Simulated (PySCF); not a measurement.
A side-by-side comparison of computed properties.

First species: C4H4F6P2.
InChI=1S/C4H4F6P2/c5-3(6,7)1-2-11-12-4(8,9)10/h1-2H2

Second species: CH₁₄OSi₅.
Numbering: `[CH3:1][Si:2]([SiH3:3])([SiH3:4])[SiH2:5][SiH2:6][OH:7]` (hydrogens: H8, H9, H10 on C1; H11, H12, H13 on Si3; H14, H15, H16 on Si4; H17, H18 on Si5; H19, H20 on Si6; H21 on O7)

Levels: PBE0/pcSseg-1 for dipole moment, HOMO energy, LUMO energy and HOMO–LUMO gap; GFN2-xTB for rotational constant A and rotational constant C. Geometries: GFN2-xTB. Each structure is a single optimised conformer of the isolated species, non-relativistic unless stated. Electronic properties by PySCF.

Dipoles, sizes and rotational constants follow the conformer. The torsions of the flexible species, by atom-mapped SMILES:
- `[F:1][C:2]([F:3])([F:4])[CH2:5][CH2:6]/[P:7]=[P:8]/[C:9]([F:10])([F:11])[F:12]`: F1–C2–C5–C6 -61°, C2–C5–C6–P7 62°, C5–C6–P7–P8 68°, P7–P8–C9–F10 -129°
- `[CH3:1][Si:2]([SiH3:3])([SiH3:4])[SiH2:5][SiH2:6][OH:7]`: C1–Si2–Si5–Si6 173°, Si2–Si5–Si6–O7 1°, H–O7–Si6–Si5 180°

(1) Which of the two has the higher dipole moment, and by how much?

(2) Which has the higher rotational constant C?

(3) Which has the higher LUMO energy?

(4) Which of the two has the higher HOMO–LUMO gap, and by how much?

(5) Which has the higher rotational constant A?

Results:

(1) The first: 3.80 D against 0.75 D, a difference of 3.05 D.

(2) The second: 0.615 GHz against 0.313 GHz, a difference of 0.302 GHz.

(3) The second: -0.68 eV against -3.30 eV, a difference of 2.62 eV.

(4) The second: 7.15 eV against 4.56 eV, a difference of 2.59 eV.

(5) The first: 1.577 GHz against 1.065 GHz, a difference of 0.512 GHz.

On the first: In atomic units the dipole is 1.49 e·bohr (1 au = 2.5417 D).

On the second: The dipole equals about 2.5 × 10⁻³⁰ C·m (1 D = 3.33564 × 10⁻³⁰ C·m). GFN2-xTB frequencies show an imaginary mode (27i cm⁻¹), so this geometry is no minimum at that level.

Of two timed runs behind this (PBE0/pcSseg-1 NMR shielding; inputs of 16 to 21 atoms), the shorter needed 50 s of wall time and the longer 2.6 min, on one thread of Arm Neoverse V2 or Intel Xeon at 2.5 GHz. The hosts were shared with other jobs.
